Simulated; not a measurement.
Results of a calculation; reference values are marked as such.
1s eigenvalue (eV) across the periodic table, ions of charge +4 in their NIST ground configurations, period by period with the f blocks last; some elements are not shown. Level of theory: Dirac Kohn-Sham, BLYP, spin-unpolarised, spherical densities, finite nucleus; open shells fill j = l - 1/2 first; Fermi nuclear charge, rms radius of each element as measured or else 0.836 A^(1/3) + 0.57 fm (a radial shooting solver on a logarithmic mesh with Libxc functionals).

C -358.35  N -480.64  O -621.34  F -778.05  Ne -953.33
Mg -1360.1  Al -1591.8  Si -1842.3  P -2144.0  S -2469.3  Cl -2819.1  Ar -3192.5
K -3589.6  Ca -4010.6  Sc -4455.4  Ti -4924.2  V -5421.5  Cr -5943.2  Mn -6489.5  Fe -7060.4  Co -7656.1  Ni -8276.7  Cu -8922.4  Zn -9593.2  Ga -10289  Ge -11011  As -11770  Se -12557  Br -13372  Kr -14214
Rb -15085  Sr -15983  Zr -17863  Nb -18850  Mo -19865  Tc -20909  Ru -21982  Rh -23084  Pd -24215  Ag -25376  Cd -26568  In -27789  Sn -29041  Sb -30331  Te -31653  I -33009  Xe -34397
Cs -35818  Ba -37272  Lu -63199  Hf -65226  Ta -67303  W -69422  Re -71584  Os -73788  Ir -76037  Pt -78331  Au -80670  Hg -83055  Tl -85487  Pb -87967  Bi -90501  Po -93085  At -95722  Rn -98407
Fr -101150  Ra -103950  Lr -153310  Rf -157170  Db -161130  Sg -165170  Bh -169300  Hs -173530
La -38759  Ce -40280  Pr -41830  Nd -43413  Pm -45031  Sm -46683  Eu -48370  Gd -50094  Tb -51854  Dy -53649  Ho -55483  Er -57354  Tm -59264  Yb -61211
Ac -106800  Th -109710  Pa -112680  U -115690  Np -118780  Pu -121920  Am -125130  Cm -128410  Bk -131750  Cf -135160  Es -138640  Fm -142200  Md -145820  No -149530

Cost: 101 timed runs behind this took 0.03 to 3.3 s of wall time each (median 0.14 s), on one thread (processor not recorded).
